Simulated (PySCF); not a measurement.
**Finite-field polarisability of K- (potassium, charge -1)**

[Ar] 4s2, closed-shell 1S. Computed with PySCF 2.14 in x2c-TZVPPall with one added diffuse shell each of s, p, d type (7s5p4d, 42 functions), with the spin-free X2C one-electron Hamiltonian (Gaussian nucleus). Frozen: [Ne]. Energy changes in a uniform field (μhartree):

```tsv
axis	F (au)	HF	MP2	CCSD	CCSD(T)
x	0.00035	-102.296	-83.917	-88.477	-89.277
x	0.0007	-408.949	-335.550	-354.549	-357.950
```

(1) Derive α along x at CCSD(T) from the two fields.

(2) And the mean polarisability at each level?

The polarisability of an anion needs two sets of diffuse s and p functions; this basis lacks them, so these values show the method and not the converged property.

## Answers

(1) With ΔE = −αF²/2 − γF⁴/24, α = −(16 ΔE(F) − ΔE(2F))/(6F²) = 1456 bohr³.

(2) HF 1670, MP2 1370, CCSD 1444, CCSD(T) 1456 bohr³.
